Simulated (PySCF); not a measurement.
Values are calculated unless marked as measured or tabulated.
GaCl4(-)

GaCl4(-) is a small molecule, charge -1, singlet. The structure was relaxed in the gas phase by PBE0-D3(BJ)/def2-SVP. No frequency run checks that it is a minimum.

SMILES: [Cl][Ga-]([Cl])([Cl])[Cl]

| atom | x (Å) | y (Å) | z (Å) |
| --- | --- | --- | --- |
| Cl1 | 1.335 | -1.663 | -0.571 |
| Ga2 | 0.028 | 0.008 | 0.030 |
| Cl3 | -1.581 | 0.249 | -1.455 |
| Cl4 | 1.208 | 1.867 | 0.138 |
| Cl5 | -0.850 | -0.420 | 2.006 |

Shieldings: GIAO PBE0/aug-pcSseg-2.  Core levels by delta-SCF with SCAN, aug-pcX-2 on the ionised atom and aug-pcseg-1 elsewhere, spin-free X2C (2p3/2 is the spin-free 2p value less a third of a first-order spin-orbit splitting); from the vacuum level, for chosen atoms.

(1) Give the shieldings and core levels atom by atom.

(2) By CAM-B3LYP/def2-SVPD (TDDFT singlets, Tamm-Dancoff triplets), where does absorption start?

Results:

(1) 
| atoms | bonded to | σ (ppm) | δ (ppm) | core level (eV) |
| --- | --- | --- | --- | --- |
| Cl1 Cl3 Cl4 Cl5 | 1 Ga | 916.2 | - | 2p3/2 201.10 |
| Ga2 | 4 Cl | 1480.6 | - | - |

Values are those of this one static structure; atoms that internal rotation interchanges would show their mean in an NMR spectrum.

(2) The first singlet with intensity lies at 7.07 eV (f 0.246); what lies below it is dark. The lowest singlet lies at 6.60 eV (f 0.000), the strongest of the first 6 at 7.07 eV (f 0.247), the lowest triplet at 6.32 eV.

Shieldings and excitations lack spin-orbit coupling, which matters at and next to atoms heavier than Zn. Excited states of gas-phase anions may lie above the detachment limit and hang on the basis.

Timing: 3 timed runs behind this (inputs of 5 atoms) needed 5.9 to 56 s of wall time each, on one thread of Intel Xeon Platinum 8488C. Among them: TDDFT CAM-B3LYP/def2-SVPD, 56 s; PBE0/aug-pcSseg-2 NMR shielding, 56 s. The times give a sense of scale, and aren't a controlled comparison. The hosts were shared with other jobs, which can slow a run.
